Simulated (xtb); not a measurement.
Intended: octasulfur (S₈), singlet, at a GFN2-xTB geometry, GFN2-xTB in xtb.

xtb was given this input:
```
$ xtb mol.xyz --gfn 2 --chrg 0 --uhf 0 --json

# file mol.xyz
8

S     1.75411790   -1.78962887    0.07332880
S     1.52958456   -0.06385551    1.13564303
Ss     1.91565693    1.61650911    0.04727578
S     0.12771566    2.07563782   -0.95606029
S    -1.36295301    1.78306853    0.41879447
S    -2.36887737    0.11051203   -0.23977795
S    -1.52527058   -1.63948521    0.44497305
S    -0.06997411   -2.09275791   -0.92417688
```

What the program printed (banner, timings and long lists left out):

```
########################################################################
[ERROR] Program stopped due to fatal error
-2- reading geometry input 'mol.xyz' failed
-1- Error: Cannot map symbol to atomic number
 --> mol.xyz:5:1-2
  |
5 | Ss     1.91565693    1.61650911    0.04727578
  | ^^ unknown element
  |
########################################################################
```

Find the mistake and give the fix.

The element symbol of atom 3 was typed as Ss. The program stops before any SCF cycle: `-1- Error: Cannot map symbol to atomic number`. Mend: type S.
```diff
-Ss     1.91565693    1.61650911    0.04727578
+S      1.91565693     1.61650911     0.04727578
```
The mended run converges to -26.10937 Eh.
